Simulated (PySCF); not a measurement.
Match the calculated data to a structure.

All candidates are C5H9FS.

- UV, strongest line: among the 6 lowest singlet transitions: S5 at 7.21 eV (172 nm, f = 0.089) [TDDFT PBE0/def2-SVPD]
- Dipole: 2.42 D [PBE0/def2-SVPD]
- UV, first state: lowest singlet excitation: 4.98 eV (249 nm, f = 0.000) [TDDFT PBE0/def2-SVPD]
- Rotational structure: rotational constants A, B, C: 3.952, 1.371, 1.299 GHz [GFN2-xTB]
- Polarisability: 79.4 au [PBE0/def2-SVPD]
- NMR, other nuclei: isotropic shieldings of nuclei other than C and H, by class: 351 (1 F), 659 (1 S) ppm [GIAO PBE0/pcSseg-1]
- 13C NMR: chemical shifts (computed TMS as zero) by class: 97.1 (1 C), 45.4 (1 C), 34.1 (1 C), 23.1 (1 C), 15.7 (1 C) ppm [GIAO PBE0/pcSseg-1]

The electronic properties come from PySCF, for the isolated species, density fitting. Levels stand in brackets. One conformer (not necessarily the lowest) at the GFN2-xTB geometry, without solvent, vibrations or thermal averaging. NMR classes are plain means over equivalent atoms (diastereotopic ones count apart unless rotation or inversion swaps them), as if these changed places fast.

Question: Which candidate is it?
A. `C[C@@H]1CS[C@H](F)C1`
B. `CC/C(=C/F)SC`
C. `CCC[C@]1(F)CS1`

Answer: C. It is `CCC[C@]1(F)CS1`. Numbering: `[CH3:1][CH2:2][CH2:3][C@:4]1([F:5])[CH2:6][S:7]1`. Its formula, C5H9FS, gives 1 degree of unsaturation: 1 ring and 0 π bonds in the structure found. 5 carbons fall into 5 classes; from least to most shielded: sp3 C–F carbon [C4] (97.1 ppm), chain CH2 carbon [C3] (45.4 ppm), ring sp3 carbon bound to sulfur [C6] (34.1 ppm), chain CH2 carbon [C2] (23.1 ppm), methyl carbon [C1] (15.7 ppm). The other shieldings belong to: 351 ppm, alkyl fluorine [F5]; 659 ppm, sulfide sulfur [S7]. The optimised geometry has point group C1 and is an asymmetric top.

The others, at the same levels:
- `C[C@@H]1CS[C@H](F)C1` fails: its computed 13C shifts are 109.2 (1 C), 48.4 (1 C), 45.5 (1 C), 40.3 (1 C), 21.4 (1 C) ppm, rotational constant A is 2.650 GHz (against 3.952 GHz) and smallest rotational constant is 1.691 GHz (against 1.299 GHz).
- `CC/C(=C/F)SC` fails: its computed 13C shifts are 151.4 (1 C), 131.1 (1 C), 29.2 (1 C), 20.6 (1 C), 19.9 (1 C) ppm, rotational constant A is 2.691 GHz (against 3.952 GHz) and smallest rotational constant is 1.157 GHz (against 1.299 GHz).

Each candidate is one conformer, not necessarily the lowest. Dipoles, sizes and rotational constants follow the conformer. The torsions of the flexible species, by atom-mapped SMILES:
- `[CH3:1][CH2:2][CH2:3][C@:4]1([F:5])[CH2:6][S:7]1`: C1–C2–C3–C4 65°, C2–C3–C4–F5 58°
- `[CH3:1][CH2:2]/[C:3](=[CH:4]/[F:5])[S:6][CH3:7]`: C1–C2–C3–C4 -99°, C2–C3–S6–C7 -168°

The conformers of `C[C@@H]1CS[C@H](F)C1` aren't listed.

Time and hardware: 6 timed runs behind this (inputs of 16 atoms) took 21 to 76 s of wall time each (median 44 s), on one thread of Arm Neoverse V1 (where recorded). Among them: PBE0/pcSseg-1 NMR shielding (3 runs), 21 to 76 s each; TDDFT PBE0/def2-SVPD, 42 s. The times give a sense of scale, and aren't a controlled comparison. Some hosts were shared, so the times are rough.
